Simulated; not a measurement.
All-electron atom: Mn3+ in [Ar] 3d4. Calculated with a radial shooting solver on a logarithmic mesh with Libxc functionals: scalar-relativistic Kohn-Sham, SCAN, spin-polarised, spherical densities, finite nucleus; open shells are filled with parallel spins first; meta-GGA in the generalised Kohn-Sham scheme; Fermi nuclear charge, rms radius 3.7057 fm.

Radial electron density D(r) = 4 pi r^2 rho(r):

```
   r/bohr * D(r) (the largest magnitude, 32.4, reaches the edge; | marks zero)
 0.002888 | *
 0.003672 |  *
 0.004668 |   *
 0.005934 |     *
 0.007543 |        *
 0.009589 |             *
  0.01219 |                  *
   0.0155 |                         *
   0.0197 |                                 *
  0.02504 |                                         *
  0.03184 |                                               *
  0.04047 |                                                  *
  0.05145 |                                                 *
  0.06541 |                                            *
  0.08315 |                                       *
   0.1066 |                                       *
   0.1355 |                                              *
   0.1722 |                                                      *
   0.2189 |                                                      *
   0.2783 |                                          *
   0.3538 |                          *
   0.4497 |                   *
   0.5717 |                     *
   0.7268 |                        *
   0.9239 |                    *
    1.175 |            *
    1.493 |    *
    1.898 | *
    2.413 *
    3.068 *
      3.9 *
```

D(r) has 3 maxima, at r = 0.0421, 0.194, 0.727 bohr, and minima at 0.0930, 0.468 bohr, inside which lie 2.11, 10.59 electrons.

Time and hardware: the run behind this took 0.15 s of wall time on one thread (processor not recorded).
